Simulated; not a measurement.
Tb+, configuration [Xe] 4f9 6s1.

Calculated with a radial shooting solver on a logarithmic mesh with Libxc functionals: Dirac Kohn-Sham, BLYP, spin-unpolarised, spherical densities, finite nucleus; open shells fill j = l - 1/2 first; Fermi nuclear charge, rms radius 5.06 fm.

Energy parts (hartree):
| part | energy |
|---|---|
| total | -11718.6151 |
| kinetic | 12814.7278 |
| electron-nucleus | -28831.5579 |
| Hartree | 4556.1457 |
| exchange-correlation | -257.9306 |

Orbitals (lengths in bohr, moments of r in powers of bohr; <r^-3> diverges for s and p1/2; r(max) is where P^2 peaks):
orbital,occ.,eigenvalue (hartree),<r^-3>,r(max),<1/r>
1s1/2,2,-1903.889,-,0.01364,73.09
2s1/2,2,-315.6309,-,0.07767,17.48
2p1/2,2,-299.9978,-,0.05858,17.46
2p3/2,4,-272.5515,10450,0.06451,15.35
3s1/2,2,-70.16087,-,0.2200,6.376
3p1/2,2,-63.35542,-,0.2073,6.293
3p3/2,4,-57.69047,2230,0.2198,5.760
3d3/2,4,-45.95128,376.1,0.1743,5.640
3d5/2,6,-44.71513,333.0,0.1778,5.508
4s1/2,2,-14.06472,-,0.5051,2.664
4p1/2,2,-11.39826,-,0.5088,2.557
4p3/2,4,-10.13621,497.5,0.5354,2.374
4d3/2,4,-5.74334,71.20,0.5420,2.153
4d5/2,6,-5.51551,62.07,0.5506,2.108
5s1/2,2,-1.96865,-,1.182,1.004
5p1/2,2,-1.25290,-,1.293,0.8785
5p3/2,4,-1.09176,62.23,1.376,0.8126
4f5/2,6,-0.34899,8.410,0.5528,1.517
6s1/2,1,-0.32259,-,3.267,0.3358
4f7/2,3,-0.32024,8.045,0.5581,1.492

The highest occupied level is 4f7/2 at -8.714 eV. The electron density at the nucleus is 6.87e+05 e/bohr^3. Summed over all electrons, <r^2> = 55.43 bohr^2, which gives a Langevin (diamagnetic) susceptibility term of -43.9 x 10^-6 cm^3/mol.

Timing: the run behind this needed 0.19 s (wall time) on one thread (processor not recorded).
